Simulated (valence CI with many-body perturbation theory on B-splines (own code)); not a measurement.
**From CI to CI+MBPT in At LXV**

Calculated by configuration interaction combined with many-body perturbation theory (CI+MBPT): three valence electrons over a frozen Dirac-Fock core [Ar], a basis of 9 s, 9 p, 10 d, 8 f, 5 g, 3 h, 1 i functions for each j, with the one-electron correlation potential Σ1 (screened to all orders), the two-electron term Σ2, the three-electron term Σ3, Breit, model QED; selected single and double excitations, second order for the rest (own B-spline code, finite nucleus).

The last digits are not significant, and no measured levels were compared; by estimate large intervals hold to a few tenths of a per cent, small ones and those within an open d or f shell to about a per cent. The list stops below the first excitations out of the core. Only levels of the ground parity were solved; by the run's estimate the other parity begins above the list, which can be wrong where configurations are misplaced.

Each rung adds one term. CI alone is the Dirac-Coulomb CI over the frozen core; QED comes last and gives the full result, which names the levels. Energies are above (3d3/2^3) J=3/2 on the same rung, in eV.

Levels are named by their leading jj configuration (3d3/2^4 stands for four electrons in 3d with j = 3/2), which in mixed levels can hold well under half, so a name can repeat and another be missing. Letters in brackets count levels of one name in rising energy.

```tsv
Level	CI alone	Σ1	Σ2	Σ3	Breit	QED	Full
(3d3/2^2 3d5/2) J=5/2 [a]	134.06	+0.380	+0.606	+0.013	-3.252	+0.364	132.18
(3d3/2^2 3d5/2) J=3/2	141.01	+0.380	+0.239	+0.142	-2.758	+0.362	139.38
(3d3/2^2 3d5/2) J=9/2	147.51	+0.384	+0.621	-0.013	-5.739	+0.363	143.13
(3d3/2^2 3d5/2) J=7/2	147.94	+0.386	+0.406	+0.003	-4.921	+0.366	144.18
(3d3/2^2 3d5/2) J=1/2	148.13	+0.383	-0.044	+0.184	-3.159	+0.363	145.86
(3d3/2^2 3d5/2) J=5/2 [b]	177.80	+0.398	-0.368	+0.052	-2.959	+0.369	175.29
(3d3/2 3d5/2^2) J=7/2	278.51	+0.761	+0.983	+0.029	-6.793	+0.727	274.21
```

The middle columns are the shifts that each term adds.

Question: How does the ionisation energy move along the ladder, and which term matters most?

Answer: CI alone 7229.8, + Σ1 7232.5, + Σ2 7238.9, + Σ3 7239.0, + Breit 7230.7, + QED 7231.2 eV. The largest step is Breit, -8.2 eV. NIST lists 7230 ± 24 eV (theoretical).

The run behind this took 41 s (wall time) on one thread of Arm Neoverse V1. The host was shared, so the time is rough.
